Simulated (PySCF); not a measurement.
## The 1-electron isoelectronic series, spin-free X2C

Calculated with PySCF 2.14 from differences of total energies of unrestricted determinants, without spin-orbit coupling. Each ion has its own even-tempered basis scaled to its charge (16s7p4d3f3g for the first); frozen: nothing. Ionisation energies in eV.

```json
{"ion": "Po(83+)", "configuration": "1s1 (2S)", "UHF": "107176.6", "LDA": "107063.9", "PBE": "107191.0", "PBE0": "107187.4", "r2SCAN": "107192.6", "NIST (with spin-orbit, Breit and QED)": "106983.4 ± 0.5 (t)"}
{"ion": "At(84+)", "configuration": "1s1 (2S)", "UHF": "110088.7", "LDA": "109974.4", "PBE": "110104.6", "PBE0": "110100.6", "r2SCAN": "110105.7", "NIST (with spin-orbit, Breit and QED)": "109887.2 ± 1.5 (t)"}
{"ion": "Rn(85+)", "configuration": "1s1 (2S)", "UHF": "113053.9", "LDA": "112938.0", "PBE": "113071.3", "PBE0": "113066.9", "r2SCAN": "113071.8", "NIST (with spin-orbit, Breit and QED)": "112842.2 ± 0.7 (t)"}
{"ion": "Fr(86+)", "configuration": "1s1 (2S)", "UHF": "116077.9", "LDA": "115960.3", "PBE": "116096.8", "PBE0": "116092.1", "r2SCAN": "116096.8", "NIST (with spin-orbit, Breit and QED)": "115857.5 ± 0.7 (t)"}
{"ion": "Ra(87+)", "configuration": "1s1 (2S)", "UHF": "119159.3", "LDA": "119040.0", "PBE": "119179.8", "PBE0": "119174.7", "r2SCAN": "119179.2", "NIST (with spin-orbit, Breit and QED)": "118929.5 ± 1.1 (t)"}
{"ion": "Ac(88+)", "configuration": "1s1 (2S)", "UHF": "122300.1", "LDA": "122179.2", "PBE": "122322.5", "PBE0": "122316.9", "r2SCAN": "122321.2", "NIST (with spin-orbit, Breit and QED)": "122063.1 ± 2.2 (t)"}
{"ion": "Th(89+)", "configuration": "1s1 (2S)", "UHF": "125500.3", "LDA": "125377.7", "PBE": "125524.5", "PBE0": "125518.4", "r2SCAN": "125522.5", "NIST (with spin-orbit, Breit and QED)": "125250.3 ± 0.7 (t)"}
{"ion": "Pa(90+)", "configuration": "1s1 (2S)", "UHF": "128764.0", "LDA": "128639.8", "PBE": "128790.2", "PBE0": "128783.6", "r2SCAN": "128787.4", "NIST (with spin-orbit, Breit and QED)": "128507 ± 3 (t)"}
{"ion": "U(91+)", "configuration": "1s1 (2S)", "UHF": "132088.2", "LDA": "131962.3", "PBE": "132116.5", "PBE0": "132109.4", "r2SCAN": "132113.0", "NIST (with spin-orbit, Breit and QED)": "131816.2 ± 0.5 (t)"}
{"ion": "Np(92+)", "configuration": "1s1 (2S)", "UHF": "135480.0", "LDA": "135352.5", "PBE": "135510.5", "PBE0": "135502.9", "r2SCAN": "135506.1", "NIST (with spin-orbit, Breit and QED)": "135202 ± 4 (t)"}
```

Each ion has its own basis, so a series isn't perfectly smooth.

NIST values marked (s) are semi-empirical, (t) theoretical. Open shells are high-spin determinants of the terms that Hund's rules give.
